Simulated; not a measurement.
All-electron atom: the terbium ion Tb51+ in [Ne] 3s2 3p2. All-electron calculation, Dirac Kohn-Sham, BP86, spin-unpolarised, spherical densities, finite nucleus; open shells are shared between the two j in proportion to 2j + 1; Fermi nuclear charge, rms radius 5.06 fm. Program: a radial shooting solver on a logarithmic mesh with Libxc functionals.

Spin-orbit splittings of the eigenvalues, e(l+1/2) - e(l-1/2), with zeta = 2 splitting/(2l+1) and mean radii in bohr:

shell  occ.  splitting (eV)  zeta (eV)  <r> j=l-1/2  <r> j=l+1/2
2p        6           768.3      512.2      0.07478      0.08144
3p        2           200.3      133.5       0.2048       0.2147

Run time: the calculation behind this took 0.06 s of wall time on one thread (processor not recorded).
